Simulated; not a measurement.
MMe3 with several metals: gap (eV) at several levels, gas phase, relaxed structures. Core potentials for La, Y in the def2 sets, no spin–orbit coupling. HOMO and LUMO are taken over both spins. The structures are stationary points that may keep the symmetry of their start.

| species | state | geometry | PBE-D4/def2-TZVP | PBE-D4/def2-TZVPD | PBE0-D4/def2-TZVP | PBE0-D4/def2-TZVPD | r2SCAN0-D4/def2-TZVP |
| --- | --- | --- | --- | --- | --- | --- | --- |
| TiMe3 (C3H9Ti) | doublet | PBE-D4/def2-SVP | 1.22 | 1.22 | 4.38 | 4.37 | 4.93 |
| YMe3 (C3H9Y) | singlet | PBE-D4/def2-SVP | 2.76 | 2.77 | 4.59 | 4.59 | 4.98 |
| LaMe3 (C3H9La) | singlet | PBE0-D4/def2-SVP | 2.74 | 2.75 | 4.48 | 4.49 | 4.85 |

Problem. Estimate the column for PBE-D4/def2-SVP.

Solution. TiMe3 (C3H9Ti) 1.25; YMe3 (C3H9Y) 2.73; LaMe3 (C3H9La) 2.73.

Over the 3 species that have every level, the mean is 2.23 at PBE-D4/def2-SVP, 2.24 at PBE-D4/def2-TZVP, 2.25 at PBE-D4/def2-TZVPD, 4.48 at PBE0-D4/def2-TZVP, 4.48 at PBE0-D4/def2-TZVPD, 4.92 at r2SCAN0-D4/def2-TZVP. Orbital gaps grow with the share of exact exchange and aren't one observable across functionals.

Time and hardware: 35 timed runs behind this (inputs of 13 atoms) needed 1.1 to 29 s of wall time each (median 4.8 s), on 4 threads of Arm Neoverse V1 or Arm Neoverse V2. The hosts were shared with other jobs. The program was a development build.
